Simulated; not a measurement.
Results of a calculation; reference values are marked as such.
Numerical settings for the californium ion Cf+, [Rn] 5f10 7s1. Code: a radial shooting solver on a logarithmic mesh with Libxc functionals. Model: scalar-relativistic Kohn-Sham, r2SCAN, spin-unpolarised, spherical densities, finite nucleus; meta-GGA in the generalised Kohn-Sham scheme; Fermi nuclear charge, rms radius 5.84 fm (estimated from 0.836 A^(1/3) + 0.57 fm). The defaults (mesh step 0.008 in ln r, mesh end at 40 bohr or more with all orbitals vanishing there, Anderson mixing 0.5 over 9 steps, residual threshold near 1e-9 with the energy settled to 1e-9 hartree or 1e-11 of itself, here a cap of 92 iterations) give E = -32916.599 hartree and 7s at -9.138 eV in 13 iterations. Run on one thread of a shared host, so times are rough (Arm Neoverse V2): 0.17 s of CPU time, 0.17 s wall, 13 iterations on 2398 mesh points. Changes against that run (0 stands for a change within the tolerance of the run):

| setting | iterations | converged | E (mhartree) | e(7s) (meV) | CPU (s) |
|---|---|---|---|---|---|
| mesh step in ln r 0.005 | 13 | yes | 0 | 0 | 0.26 |
| mesh step in ln r 0.003 | 14 | yes | 0 | +0.0642 | 0.45 |
| mesh step in ln r 0.02 | 13 | yes | +0.0781 | 0 | 0.07 |
| mesh end (bohr) 2 | 10 | level above zero | +1.88e+04 | +1.96e+05 | 0.12 |
| mesh end (bohr) 20 | 13 | yes | 0 | 0 | 0.16 |
| residual threshold 0.001 | 9 | yes | +0.0151 | +4.62 | 0.13 |
| residual threshold 1e-05 | 12 | yes | 0 | -0.00823 | 0.16 |
| mixing 0.05 | 20 | yes | 0 | -0.33 | 0.26 |
| linear mixing, mixing 0.8 | 92 | no | +5e+04 | +417 | 1.9 |
| linear mixing, mixing 0.05 | 92 | no | +12.8 | -21.2 | 1 |
| mixing history 2 | 21 | yes | 0 | +0.0163 | 0.24 |
| iteration cap 8 | 8 | no | +0.0151 | +4.62 | 0.11 |

Settled on a wrong energy, with an occupied level pushed above zero by the early mesh end: mesh end (bohr) 2 (+18.8 hartree). Apart from these: no run marked as converged misses the energy by more than 1 mhartree. A mesh that ends early acts as a hard wall.
